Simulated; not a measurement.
Reaction (redistribution): `F[BH][SnH2][SiH3]` + `BN=CC` → `C/C=N\[SiH3]` + `[BH2][SnH2][BH]F`

Isolated molecules relaxed with PBE0-D4/def2-TZVP; ΔE leaves out vibrations. CBS: MP2 limit from def2 TZ/QZ plus the TZ coupled-cluster correction, frozen cores. DFT in def2-TZVPP. HSE06 is defined as in plane-wave codes. def2 core potentials past Kr. For Sn outer-core shells are correlated without core-valence functions, which leaves a few kJ/mol of doubt a bond. Each species was taken in one conformer, which may not be the lowest.

(1) Is it downhill or uphill in electronic energy at CCSD(T)/CBS, and by how much? (Estimate.)

(2) What do these levels give: PBE-D4, r2SCAN-D4, B97M-V, BHLYP-D4, CAM-B3LYP-D4, PBE-QIDH, BLYP, r2SCAN, HSE06, MP2/def2-TZVPP, SCS-MP2/def2-TZVPP, MP2/def2-QZVPP? (Best estimate.)

(3) What do rigid-rotor, harmonic-oscillator terms from PBE0-D4/def2-TZVP frequencies (298.15 K, 1 bar) make of the CCSD(T)/CBS value? (Best estimate.)

Largest T1 diagnostic among the species: 0.015.

## Answers

(1) The program gave: Uphill: ΔE = +130.2 kJ/mol.

(2) Computed: PBE-D4 156.9, r2SCAN-D4 146.7, B97M-V 140.8, BHLYP-D4 132.7, CAM-B3LYP-D4 140.6, PBE-QIDH 136.4, BLYP 151.4, r2SCAN 147.1, HSE06 149.9, MP2/def2-TZVPP 128.7, SCS-MP2/def2-TZVPP 123.3, MP2/def2-QZVPP 129.0 kJ/mol.

(3) Computed: ΔZPE = -3.4 kJ/mol, ΔH = +126.9 kJ/mol, ΔS = 2 J/(mol·K), ΔG = +126.4 kJ/mol. Modes under 50 cm⁻¹ make the entropy rough.

From r2SCAN to r2SCAN0 (25 % exact exchange), in def2-TZVPP and without D4, ΔE moves by −4.6 kJ/mol. Leaving LDA and LC-ωPBE aside and taking each functional with its dispersion term where it has one, the values, not all of them listed here, spread over 24.6 kJ/mol, from ωB97X-V to PBE-D4. LDA lies +13.1 kJ/mol from PBE without D4.

Wall times of runs on species here (9 to 11 atoms): LC-wPBE/def2-TZVPP single point (4 runs), 2 to 3.1 s each; PBE-D4/def2-TZVPP single point (4 runs), 2 to 3.2 s each; B3LYP-D4/def2-TZVPP single point (4 runs), 3.4 to 5 s each; wB97X-V/def2-TZVPP single point (4 runs), 4.9 to 9 s each; PBE0-D4/def2-TZVP relaxation (4 runs), 18 to 97 s each; PBE0-D4/def2-TZVP vibrational analysis (4 runs), 1.7 to 2.7 min each. They ran on 2 to 4 threads of various Arm Neoverse and Intel Xeon processors. The hosts were shared with other jobs. The program was a development build.
